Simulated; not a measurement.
Abridged output of a molecular run:

```
Functional definition: HF
1486 factors; integrals over basis functions are off by at most 1.0e-3 eV
mean field evaluation 1: about -65999.6498 eV, gradient 3.1e1 eV
mean field evaluation 2: about -65999.9816 eV, gradient 3.1e1 eV
mean field evaluation 4: about -66002.6786 eV, gradient 5.0e0 eV
mean field evaluation 8: about -66002.7484 eV, gradient 4.0e-1 eV
mean field -66002.74913250 eV, -2425.5562923492 hartree, gradient 5.2e-6 eV, S^2 0.000000; 0 other end points of the search recorded, 0 dependent functions left out
13 core orbitals not correlated: weight in the atoms' cores, before any rotation towards them, 1.000 or more for the frozen orbitals, at most 0.000 for the correlated occupied ones
reference -66002.74913250 eV, -2425.5562923492 hartree; 19, 19 occupied and 210, 210 virtual orbitals, 1486 factors
second order -26.76236421 eV of doubles, -0.00000000 eV of singles
cycle   1  -26.51558113 eV  change    2.5e-1 eV  update   1.3e-1
cycle   2  -27.27837391 eV  change   -7.6e-1 eV  update   4.0e-2
cycle   3  -27.44794232 eV  change   -1.7e-1 eV  update   2.1e-2
cycle   4  -27.43249201 eV  change    1.5e-2 eV  update   5.6e-3
cycle   5  -27.43119180 eV  change    1.3e-3 eV  update   2.5e-3
cycle   6  -27.43249119 eV  change   -1.3e-3 eV  update   7.3e-4
cycle   7  -27.43194141 eV  change    5.5e-4 eV  update   2.9e-4
cycle   8  -27.43186779 eV  change    7.4e-5 eV  update   9.7e-5
cycle   9  -27.43190211 eV  change   -3.4e-5 eV  update   3.9e-5
perturbative correction -1.23685249 eV, -0.0454534907 hartree
Total energy: -66031.41788710 eV, -2426.6098496484 hartree
```

Its atoms:

```xyz
10

As   -0.977   -1.171    1.662
C    -0.461   -0.545   -0.098
C     0.383    0.458   -0.228
C     1.188    1.417   -0.920
O     1.097    1.299    0.538
H    -2.469   -1.252    1.355
H    -0.799   -2.653    1.347
H    -0.849   -0.999   -1.000
H     2.150    1.127   -1.332
H     0.737    2.319   -1.323
```

**Question.** Which basis set was used?
A. cc-pV(D+d)Z
B. cc-pV(Q+d)Z
C. def2-TZVPP
D. def2-TZVPPD

**Answer.** C. It gives 242 functions.

**Question.** Write the keys of the input that set method, charge and spin (a neutral closed shell needs none for the last two).

**Answer.** 
```yaml
correlation: {method: ccsd_t}
```

Wall time of a run on this molecule (10 atoms): CCSD(T)/def2-TZVPP single point, 3.4 min. It ran on 4 threads (processor not recorded). The program was a development build.
